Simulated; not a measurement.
`N#C[SiH2]Cl` + `[CH3]`• → `N#C[SiH]Cl`• + CH₄  (hydrogen abstraction from the Si–H bond)

Isolated molecules relaxed with PBE0-D4/def2-TZVP; ΔE leaves out vibrations. CCSD(T)/CBS is the MP2 limit (def2-TZVPP, def2-QZVPP) plus CCSD(T) − MP2 in def2-TZVPP, frozen cores. This one scheme is used for every species. Functionals use def2-TZVPP. B3LYP here is the variant with VWN-RPA as its local correlation; programs differ in this. HSE06 is defined as in plane-wave codes. No spin–orbit coupling; open shells (•) take unrestricted orbitals.

```csv
level,ΔE (kJ/mol),difference from CCSD(T)/CBS
LDA (SPW92),-105.2,-42.6
PBE-D4,-88.5,-25.9
revPBE-D4,-85.6,-23.0
BLYP-D4,-79.9,-17.3
r2SCAN-D4,-71.0,-8.4
B97M-V,-76.0,-13.4
PBE0-D4,-77.2,-14.6
B3LYP-D4,-72.3,-9.7
r2SCANh-D4,-68.8,-6.2
r2SCAN0-D4,-65.8,-3.2
HSE06-D4,-77.7,-15.1
CAM-B3LYP-D4,-67.5,-4.9
ωB97X-V,-65.7,-3.1
ωB97M-V,-65.9,-3.3
PBE-QIDH,-68.7,-6.1
PBE,-88.4,-25.8
BLYP,-79.4,-16.8
PBE0,-77.1,-14.5
B3LYP,-72.0,-9.4
r2SCANh,-68.8,-6.2
r2SCAN0,-65.8,-3.2
HSE06,-77.6,-15.0
BHLYP,-58.3,4.3
CAM-B3LYP,-67.4,-4.8
LC-ωPBE,-68.0,-5.4
RPA@PBE/def2-TZVPP,-64.1,-1.5
HF/def2-SVP,-36.9,25.7
MP2/def2-SVP,-60.7,1.9
CCSD/def2-SVP,-64.0,-1.4
CCSD(T)/def2-SVP,-67.2,-4.6
HF/def2-TZVPP,-33.8,28.8
MP2/def2-TZVPP,-58.4,4.2
SCS-MP2/def2-TZVPP,-51.2,11.4
CCSD/def2-TZVPP,-59.0,3.6
CCSD(T)/def2-TZVPP,-63.2,-0.6
HF/def2-QZVPP,-33.6,29.0
MP2/def2-QZVPP,-58.0,4.6
HF/CBS(def2),-33.6,29.0
MP2/CBS(def2),-57.8,4.8
CCSD/CBS(def2),-58.4,4.2
CCSD(T)/CBS,-62.6,0
```

Largest T1 diagnostic among the species: 0.022.

From r2SCAN to r2SCAN0 (25 % exact exchange), in def2-TZVPP and without D4, ΔE moves by +5.2 kJ/mol. In def2-TZVPP, CCSD(T) changes the Hartree–Fock value by −29.5 kJ/mol (the triples alone add −4.3 kJ/mol) and MP2 changes it by −24.6 kJ/mol. At CCSD(T), def2-SVP lies −4.6 kJ/mol from the extrapolated value and def2-TZVPP −0.6 kJ/mol.

CCSD(T)/CBS has its own doubt, a few kJ/mol and more with outer-core shells, so smaller differences from it don't rank the levels.

Wall times of runs on species here (4 to 6 atoms): revPBE-D4/def2-TZVPP single point (4 runs), 0.25 to 2.5 s each; PBE0-D4/def2-TZVPP single point (4 runs), 0.25 to 3.9 s each; r2SCAN-D4/def2-TZVPP single point (4 runs), 0.6 to 7.5 s each; B97M-V/def2-TZVPP single point (4 runs), 1 to 12 s each; CCSD(T)/def2-QZVPP single point (2 runs), 4.8 to 8.5 s each; PBE0-D4/def2-TZVP vibrational analysis (4 runs), 1.7 to 67 s each. They ran on 2 threads (processor not recorded). The program was a development build.
